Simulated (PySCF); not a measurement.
A GIAO shielding run with PySCF (density fitting, non-relativistic, gas phase) on `COC1=C[C@@H]2C(S[SiH3])=C[C@H]12`, C7H10OSSi:

```
$ OMP_NUM_THREADS=1 python probes_run.py task.json out

{"job": {"kind": "nmr", "xc": "PBE0", "basis": "pcSseg-1"}, "charge": 0, "multiplicity": 1}
C      3.464137     0.432793     0.389883
O      2.340477     0.937970     1.080085
C      1.157843     0.774991     0.464348
C     -0.105018     1.067842     0.787172
C     -0.666727     0.465516    -0.480944
C     -0.864823    -1.037906    -0.429898
S     -2.248756    -2.005858    -0.015365
Si    -3.755777    -0.492708     0.269907
C      0.399408    -1.325501    -0.755073
C      0.804442     0.128081    -0.862315
H      4.315940     0.573235     1.052256
H      3.347799    -0.630876     0.164997
H      3.634658     0.980813    -0.542253
H     -0.583928     1.502099     1.640659
H     -1.325692     1.057272    -1.107120
H     -3.964049     0.187181    -1.004492
H     -3.295745     0.432592     1.295055
H     -4.902984    -1.283891     0.677800
H      0.962853    -2.231683    -0.855908
H      1.280795     0.478717    -1.771831
```

Hardware: 1 thread of an Arm Neoverse V1, shared host. The job also computes population analyses, field gradients, ring-centre shieldings.

(1) How large is the calculation?

(2) How long does it take, and how much memory does it need?

Answers

(1) 90 electrons, 234 basis functions and 1256 auxiliary functions.

(2) 75 s of wall time, with 14 SCF cycles and 5 response iterations; peak memory 1.1 GiB. Times on a shared host scatter by some tens of per cent.
